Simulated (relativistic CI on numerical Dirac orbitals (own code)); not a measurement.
## What each ingredient does to the levels of Ds LXXXVIII

Base calculation: Dirac-Coulomb-Breit CI, orbitals from a KLI potential per configuration, model QED (radiative potential, 1s self-energy scaled to tabulated hydrogen-like ionisation energies), unscaled Slater integrals.

Configuration list (outside the closed core [Ne]): 3s²3p⁶3d⁵, 3s²3p⁵3d⁶, 3s²3p⁴3d⁷, 3s3p⁶3d⁶, 3p⁶3d⁷, 3s3p⁵3d⁷, 3s²3p⁶3d⁴4s, 3s²3p⁶3d⁴4p, 3s²3p⁴3d⁶4s, 3s²3p⁶3d⁴4d, 3s²3p⁵3d⁵4s, 3s²3p⁶3d⁴4f, 3s²3p⁴3d⁶4p, 3s²3p⁶3d³4s², 3s²3p⁵3d⁵4p, 3s²3p⁶3d³4s4p, 3s3p⁵3d⁶4s, 3s²3p⁶3d³4s4d, 3s²3p⁶3d⁴5s, 3s²3p⁶3d³4p², 3s²3p⁵3d⁴4s², 3s3p⁶3d⁵4s, 3s²3p⁶3d⁴5d, 3s²3p⁶3d⁴5g, 3s²3p⁶3d³4d², 3p⁶3d⁵4s². Levels of other configurations are missing.

Variants: (1) only the first configuration; (2) only the first 3 configurations. Shifts of the energy above 3s²3p⁶3d⁵ ²D5/2, in eV, for the lowest level and the first level of each name with at least 55 % of one term (blank where a level changes its place among those of its configuration and J or its character, or is not in the variant):

```json
{"Level": "3s²3p⁶3d⁵ ²D5/2", "Base": "0.00", "Δ(1)": "0.00", "Δ(2)": "0.00"}
{"Level": "3s²3p⁶3d⁵ ²D3/2", "Base": "515.34", "Δ(1)": "+0.61", "Δ(2)": "-0.08"}
{"Level": "3s²3p⁶3d⁵ ⁴G9/2", "Base": "904.05", "Δ(1)": "-2.52", "Δ(2)": "-0.69"}
{"Level": "3s²3p⁶3d⁵ ²I13/2", "Base": "904.52", "Δ(1)": "-3.24", "Δ(2)": "-0.94"}
{"Level": "3s²3p⁶3d⁵ ⁴D1/2", "Base": "917.94", "Δ(1)": "-1.55", "Δ(2)": "-0.43"}
{"Level": "3s²3p⁶3d⁵ ⁴F5/2", "Base": "936.68", "Δ(1)": "-1.03", "Δ(2)": "-0.53"}
{"Level": "3s²3p⁶3d⁵ ²P3/2", "Base": "988.97", "Δ(1)": "-0.08", "Δ(2)": "-0.09"}
{"Level": "3s²3p⁵3d⁶ ⁴H°13/2", "Base": "1429.03", "Δ(1)": "", "Δ(2)": "-0.87"}
{"Level": "3s²3p⁵3d⁶ ⁴I°15/2", "Base": "1439.54", "Δ(1)": "", "Δ(2)": "-1.05"}
```

At this charge energies of transitions that change n are usually good to better than 1 %, and those within a shell (Δn = 0) to a few per cent.

Ionisation energy from the two ground configurations alone: base 12806.2 eV. The NIST ASD value (theoretical) is 12810 eV.

LS names give the leading component of a level, which can be under half, so a name can repeat, a term be missing and a line seem to break the LS rules.

Time and hardware: 3 timed runs behind this took 0.07 to 24 s of wall time each, on one thread (processor not recorded).
